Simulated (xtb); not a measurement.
C₂H₁₀BN, charge -1, doublet, at the geometry of the source list (a state made from the parent by changing its charge; the spin is typed, not shown lowest); xtb with GFN2-xTB with ALPB(toluene).

Here is a job for xtb.
```
$ xtb mol.xyz --gfn 2 --chrg -1 --uhf 1 --alpb toluene --json

# file mol.xyz
14

B      1.25460000     0.28220000     0.81690000
H      1.84900000    -0.72330000     1.06550000
H      1.76290000     0.91750000    -0.05490000
H      1.03460000     0.93010000     1.79660000
C     -0.10710000    -1.14110000    -0.83750000
N     -0.21740000    -0.18940000     0.25800000
C     -1.03850000     0.95350000    -0.11320000
H     -1.08970000    -1.47870000    -1.18160000
H      0.41760000    -0.66330000    -1.66360000
H      0.47850000    -1.99910000    -0.51580000
H     -0.63880000    -0.65320000     1.05850000
H     -2.04080000     0.64840000    -0.42920000
H     -0.55050000     1.48220000    -0.93080000
H     -1.11440000     1.63410000     0.73130000
```

Output, abridged:

```
   ID    Z sym.   atoms
    1    5 B      1
    2    1 H      2-4, 8-14
    3    6 C      5, 7
    4    7 N      6

           -------------------------------------------------
          |                Calculation Setup                |
           -------------------------------------------------

           -------------------------------------------------
          |                 G F N 2 - x T B                 |
           -------------------------------------------------

      * Solvation model:               ALPB
        Solvent                        toluene
        Parameter file                 internal GFN2-xTB/ALPB
        Dielectric constant                7.0000E+00
        Reference state                gsolv [1 M gas/solution]
        Free energy shift                  2.2081E-03 Eh       1.3856E+00 kcal/mol
        Temperature                        2.9815E+02 K
        Density                            8.6700E-01 kg/L
        Solvent mass                       7.8110E+01 g/mol
        Interaction kernel             P16
        Born radius scaling (c1)           1.7172E+00
        Born radii integrator          GBOBC
        Born offset                        0.0000E+00 a0       0.0000E+00 AA
        H-bond correction              false
        Ion screening                  false
        Surface tension                    1.0000E-05 Eh       1.5569E+01 dyn/cm
        Grid points                               230 per atom

          ...................................................
          :                      SETUP                      :
          :.................................................:
          :  # basis functions                  26          :
          :  # atomic orbitals                  26          :
          :  # shells                           18          :
          :  # electrons                        27          :
          :  max. iterations                   250          :
          :  Hamiltonian                  GFN2-xTB          :
          :  restarted?                      false          :
          :  GBSA solvation                   true          :
          :  PC potential                    false          :
          :  electronic temp.          300.0000000     K    :
          :  accuracy                    1.0000000          :
          :  -> integral cutoff          0.2500000E+02      :
          :  -> integral neglect         0.1000000E-07      :
          :  -> SCF convergence          0.1000000E-05 Eh   :
          :  -> wf. convergence          0.1000000E-03 e    :
          :  Broyden damping             0.4000000          :
          :  net charge                         -1          :
          :  unpaired electrons                  1          :
          ...................................................

 iter      E             dE          RMSdq      gap      omega  full diag
   1    -13.4437205 -0.134437E+02  0.666E+00    1.60       0.0  T
   2    -13.6398267 -0.196106E+00  0.448E+00    2.12       1.0  T
   3    -13.6464654 -0.663875E-02  0.247E+00    2.16       1.0  T
   4    -13.6586387 -0.121733E-01  0.126E+00    1.97       1.0  T
   5    -13.6794811 -0.208425E-01  0.314E-01    2.05       1.0  T
   6    -13.6795724 -0.912835E-04  0.707E-02    2.04       1.0  T
   7    -13.6796002 -0.278295E-04  0.160E-02    2.03       1.7  T
   8    -13.6796002  0.150144E-07  0.666E-03    2.03       4.0  T
   9    -13.6796004 -0.209766E-06  0.262E-03    2.03      10.2  T
  10    -13.6796005 -0.665886E-07  0.737E-04    2.03      36.3  T
  11    -13.6796005 -0.217010E-08  0.324E-04    2.03      82.4  T

   *** convergence criteria satisfied after 11 iterations ***

         :::::::::::::::::::::::::::::::::::::::::::::::::::::
         ::                     SUMMARY                     ::
         :::::::::::::::::::::::::::::::::::::::::::::::::::::
         :: total energy             -13.506867478441 Eh    ::
[...]
        19                          0.2322637               6.3202
        20                          0.2714424               7.3863
        21                          0.2830016               7.7009
        22                          0.3092236               8.4144
        23                          0.3177377               8.6461
        24                          0.4003826              10.8950
        25                          0.4037152              10.9856
        26                          0.5226235              14.2213
      -------------------------------------------------------------
                  HL-Gap            0.0746789 Eh            2.0321 eV
             Fermi-level            0.0088673 Eh            0.2413 eV

     #   Z          covCN         q      C6AA      α(0)
     1   5 B        3.602     0.211    18.606     7.072
     2   1 H        0.929    -0.302    22.987     7.497
     3   1 H        0.930    -0.297    22.099     7.351
     4   1 H        0.929    -0.304    23.325     7.552
     5   6 C        3.698    -0.043    21.509     6.633
     6   7 N        3.483    -0.224    25.877     7.555
     7   6 C        3.699    -0.042    21.500     6.632
     8   1 H        0.924    -0.021     3.454     2.906
     9   1 H        0.925    -0.003     3.119     2.762
    10   1 H        0.925    -0.005     3.143     2.772
    11   1 H        0.860     0.060     2.212     2.330
    12   1 H        0.924    -0.021     3.456     2.907
    13   1 H        0.925    -0.003     3.114     2.760
    14   1 H        0.925    -0.004     3.134     2.769

 Mol. C6AA /au·bohr⁶  :       2043.861286
 Mol. C8AA /au·bohr⁸  :      37309.220549
 Mol. α(0) /au        :         69.497570

Wiberg/Mayer (AO) data.
largest (>0.10) Wiberg bond orders for each atom

 ---------------------------------------------------------------------------
     #   Z sym  total        # sym  WBO       # sym  WBO       # sym  WBO
 ---------------------------------------------------------------------------
     1   5 B    3.559 --     3 H    0.898     2 H    0.896     4 H    0.895
                             6 N    0.668
     2   1 H    0.909 --     1 B    0.896
     3   1 H    0.912 --     1 B    0.898
     4   1 H    0.907 --     1 B    0.895
     5   6 C    3.972 --    10 H    0.987     9 H    0.983     8 H    0.982
                             6 N    0.855
     6   7 N    3.283 --    11 H    0.881     7 C    0.856     5 C    0.855
                             1 B    0.668
     7   6 C    3.973 --    14 H    0.987    13 H    0.982    12 H    0.982
                             6 N    0.856
     8   1 H    1.000 --     5 C    0.982
     9   1 H    1.000 --     5 C    0.983
    10   1 H    1.000 --     5 C    0.987
    11   1 H    0.992 --     6 N    0.881
    12   1 H    1.000 --     7 C    0.982
    13   1 H    1.000 --     7 C    0.982
    14   1 H    1.000 --     7 C    0.987
 ---------------------------------------------------------------------------

Topologies differ in total number of bonds
Writing topology from bond orders to xtbtopo.mol

molecular dipole:
                 x           y           z       tot (Debye)
 q only:       -1.899      -0.469      -1.117
   full:       -2.125      -0.553      -1.162       6.315
molecular quadrupole (traceless):
                xx          xy          yy          xz          yz          zz
 q only:       -3.877      -1.241       2.975      -5.322      -1.711       0.903
  q+dip:       -4.481      -0.945       3.068      -6.534      -2.540       1.412
   full:       -4.268      -1.100       3.116      -6.121      -2.178       1.152

           -------------------------------------------------
          | TOTAL ENERGY              -13.506867478441 Eh   |
          | GRADIENT NORM               0.311763728515 Eh/α |
          | HOMO-LUMO GAP               2.032116026661 eV   |
           -------------------------------------------------

normal termination of xtb
```
